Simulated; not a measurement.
Stepwise reaction of `[CH3][Mg][CH3]` with methanol, as a gas-phase model of exchange steps in deposition or etching. ΔE in kJ/mol.

Calculated with an electronic-structure code (gas phase, PBE0-D4/def2-TZVP geometries, no zero-point term in ΔE). CBS: MP2 limit from def2 TZ/QZ plus the TZ coupled-cluster correction, frozen cores. This one scheme is used for every species. DFT in def2-TZVPP. B3LYP here is the variant with VWN-RPA as its local correlation; programs differ in this. For Mg outer-core shells are correlated without core-valence functions, which leaves a few kJ/mol of doubt a bond. One conformer a species, not always the lowest.

```json
{"step": "1", "reaction": "`[CH3][Mg][CH3]` + CH₃OH → `C[O][Mg][CH3]` + CH₄", "PBE-D4": "-136.3", "B3LYP-D4": "-148.3", "ωB97M-V": "-142.0", "CCSD(T)/CBS": "-144.4"}
```

(1) Give the row of step 2, `C[O][Mg][CH3]` + CH₃OH → `C[O][Mg][O]C` + CH₄. (Estimate.)

(2) By hand: ΔE of the 2 steps together at CCSD(T)/CBS.

Answers

(1) Computed: 
```csv
step,reaction,PBE-D4,B3LYP-D4,ωB97M-V,CCSD(T)/CBS
2,`C[O][Mg][CH3]` + CH₃OH → `C[O][Mg][O]C` + CH₄,-119.8,-133.3,-127.0,-129.9
```

(2) (-144.4) + (-129.9) = -274.3 kJ/mol, or -137.2 kJ/mol a step.

In ΔE each step is higher than the one before. All are downhill at CCSD(T)/CBS. PBE-D4 differs from CCSD(T)/CBS by 8.1 to 10.1 kJ/mol a step. Isolated molecules leave out the surface, adducts and barriers. Largest T1 diagnostic: 0.011.

Wall-clock times of runs on species here (5 to 11 atoms): PBE0-D4/def2-TZVPP single point (5 runs), 0.25 to 3.2 s each; PBE0-D4/def2-TZVP vibrational analysis (5 runs), 1.7 s to 2.4 min each. They ran on 2 to 4 threads of Arm Neoverse V2 or Intel Xeon Platinum 8488C (where recorded). Some hosts were shared with other jobs. The program was a development build.
